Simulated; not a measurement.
All-electron atom: Fm3+ in [Rn] 5f11.

Method: Dirac Kohn-Sham, PBE, spin-unpolarised, spherical densities, point nucleus; open shells fill j = l - 1/2 first; computed with a radial shooting solver on a logarithmic mesh with Libxc functionals.

Energy parts (hartree):
part                       energy
total                 -34921.5903
kinetic                45297.2787
electron-nucleus      -92412.4599
Hartree                12754.2696
exchange-correlation    -560.6787

Orbitals (lengths in bohr, moments of r in powers of bohr; <r^-3> diverges for s and p1/2):
orbital  occ.  eigenvalue (hartree)   <1/r>      <r^2>  <r^-3>       <r^4>
1s1/2       2             -5240.360   145.0  0.0002039       -   1.230e-07
2s1/2       2             -1011.916   37.36   0.002964       -  0.00001595
2p1/2       2             -977.6664   37.16   0.002003       -   8.893e-06
2p3/2       4             -762.4492   25.12   0.003160   48050  0.00001968
3s1/2       2             -262.7744   13.41    0.01928       -   0.0005674
3p1/2       2             -247.3356   13.27    0.01718       -   0.0004744
3p3/2       4             -196.6586   10.07    0.02321   12370   0.0008439
3d3/2       4             -173.3063   9.976    0.01723    2220   0.0005222
3d5/2       6             -163.5908   9.396    0.01880    1619   0.0006115
4s1/2       2             -70.84972   5.743    0.08791       -     0.01106
4p1/2       2             -63.75174   5.618    0.08686       -     0.01105
4p3/2       4             -49.99403   4.524     0.1126    3419     0.01838
4d3/2       4             -39.05420   4.351     0.1096   586.4     0.01837
4d5/2       6             -36.61724   4.146     0.1174   414.8     0.02099
4f5/2       6             -22.20222   3.908     0.1062   107.6     0.01954
4f7/2       8             -21.52540   3.831     0.1098   99.48     0.02081
5s1/2       2             -17.10457   2.604     0.3593       -      0.1802
5p1/2       2             -14.18939   2.487     0.3834       -      0.2087
5p3/2       4             -10.62657   2.068     0.4973   879.7      0.3520
5d3/2       4              -6.42497   1.849     0.6005   129.5      0.5406
5d5/2       6              -5.89829   1.767     0.6471   89.81      0.6296
5f5/2       6              -1.30540   1.265      1.332   12.79       3.570
5f7/2       5              -1.22904   1.228      1.419   11.45       4.108
6s1/2       2              -3.26773   1.090      1.718       -       4.230
6p1/2       2              -2.39021  0.9710      2.115       -       6.606
6p3/2       4              -1.81378  0.7950      2.950   133.3       12.91

The highest occupied level is 5f7/2 at -33.444 eV. For comparison, the ionisation energy in NIST's Atomic Spectra Database is 39.3 eV (semi-empirical). In exact Kohn-Sham theory the highest level is minus the ionisation energy, but local and semilocal functionals leave it too shallow, through self-interaction and a potential that decays too fast; potentials with the right tail come closer. The density falls to 0.001 e/bohr^3 at r = 3.33 bohr.

Beside tabulated values, note that spin-unpolarised runs miss the spin-polarisation part of the exchange energy of open shells.

Time and hardware: the calculation behind this needed 0.2 s of wall time on one thread (processor not recorded).
